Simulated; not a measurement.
Molecule: BH, net charge 0, triplet state. 
Coordinates optimised at B3LYP-D3(BJ)/def2-TZVP:
```
B
H 1 1.1920
```
Charge 0, spin multiplicity 3.

Basis-set convergence of Hartree-Fock and MP2 correlation energies (hartree) with the program. Conventions: valence correlation only, UHF/UKS for unpaired electrons, spin-orbit terms neglected. No relativistic terms.

```tsv
basis	functions	E(HF)	E(corr, MP2)
def2-SVP	19	-25.08902	-0.03967
def2-TZVPP	45	-25.11716	-0.05010
def2-QZVPP	87	-25.11823	-0.05358
```

Problem. Extrapolate the correlation energy of the two largest sets (X = 3 and 4) as X^-3.

Solution. E(corr) = (64·(-0.05358) - 27·(-0.05010))/37 = -0.0561 Eh, an estimate of the basis-set limit. The largest set recovers 95.5 % of it.
